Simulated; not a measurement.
Results of a calculation; reference values are marked as such.
Fr I, configuration [Rn] 7s1.

Level of theory: Dirac Kohn-Sham, B86b exchange with PBE correlation, spin-unpolarised, spherical densities, finite nucleus; Fermi nuclear charge, rms radius 5.6951 fm (a radial shooting solver on a logarithmic mesh with Libxc functionals).

Energy parts (eV):
| part | energy |
|---|---|
| total | -661780.51 |
| kinetic | 787840.76 |
| electron-nucleus | -1688718.38 |
| Hartree | 250919.22 |
| exchange-correlation | -11822.11 |

Orbitals (lengths in bohr, moments of r in powers of bohr; <r^-3> diverges for s and p1/2):
| orbital | occ. | eigenvalue (eV) | <r^2> | <r> | <1/r> | <r^-3> | small-component weight |
|---|---|---|---|---|---|---|---|
| 1s1/2 | 2 | -101108.3 | 0.0003058 | 0.01480 | 111.3 | - | 1.12e-01 |
| 2s1/2 | 2 | -18479.36 | 0.004546 | 0.06149 | 27.82 | - | 2.61e-02 |
| 2p1/2 | 2 | -17797.80 | 0.003164 | 0.05011 | 27.79 | - | 2.62e-02 |
| 2p3/2 | 4 | -14888.61 | 0.004337 | 0.05966 | 21.37 | 28880 | 2.26e-02 |
| 3s1/2 | 2 | -4557.481 | 0.02939 | 0.1599 | 10.17 | - | 8.87e-03 |
| 3p1/2 | 2 | -4245.513 | 0.02654 | 0.1506 | 10.09 | - | 8.83e-03 |
| 3p3/2 | 4 | -3585.411 | 0.03276 | 0.1679 | 8.399 | 6992 | 7.78e-03 |
| 3d3/2 | 4 | -3076.844 | 0.02477 | 0.1453 | 8.300 | 1236 | 7.67e-03 |
| 3d5/2 | 6 | -2939.279 | 0.02644 | 0.1505 | 7.941 | 980.7 | 7.40e-03 |
| 4s1/2 | 2 | -1102.323 | 0.1385 | 0.3501 | 4.345 | - | 3.14e-03 |
| 4p1/2 | 2 | -963.7623 | 0.1392 | 0.3495 | 4.237 | - | 3.04e-03 |
| 4p3/2 | 4 | -796.8017 | 0.1683 | 0.3849 | 3.655 | 1782 | 2.64e-03 |
| 4d3/2 | 4 | -572.0810 | 0.1710 | 0.3850 | 3.467 | 291.0 | 2.43e-03 |
| 4d5/2 | 6 | -541.0126 | 0.1806 | 0.3960 | 3.341 | 225.1 | 2.33e-03 |
| 4f5/2 | 6 | -247.3003 | 0.1839 | 0.3944 | 3.043 | 52.91 | 1.98e-03 |
| 4f7/2 | 8 | -239.6814 | 0.1891 | 0.4001 | 2.996 | 49.84 | 1.94e-03 |
| 5s1/2 | 2 | -220.5248 | 0.6307 | 0.7509 | 1.873 | - | 9.31e-04 |
| 5p1/2 | 2 | -169.6003 | 0.7004 | 0.7894 | 1.758 | - | 8.42e-04 |
| 5p3/2 | 4 | -133.8586 | 0.8544 | 0.8719 | 1.545 | 378.5 | 7.10e-04 |
| 5d3/2 | 4 | -60.2308 | 1.180 | 1.017 | 1.300 | 47.42 | 5.23e-04 |
| 5d5/2 | 6 | -55.2693 | 1.258 | 1.049 | 1.254 | 36.05 | 4.94e-04 |
| 6s1/2 | 2 | -28.2248 | 3.505 | 1.768 | 0.7414 | - | 1.91e-04 |
| 6p1/2 | 2 | -15.5640 | 4.792 | 2.056 | 0.6309 | - | 1.40e-04 |
| 6p3/2 | 4 | -11.0194 | 6.303 | 2.353 | 0.5433 | 45.57 | 1.06e-04 |
| 7s1/2 | 1 | -2.1856 | 34.54 | 5.504 | 0.2265 | - | 1.75e-05 |

The highest occupied level is 7s1/2 at -2.186 eV. Summed over all electrons, <r^2> = 100.8 bohr^2, which gives a Langevin (diamagnetic) susceptibility term of -79.9 x 10^-6 cm^3/mol.

Run time: the run behind this took 0.21 s (wall time) on one thread (processor not recorded).
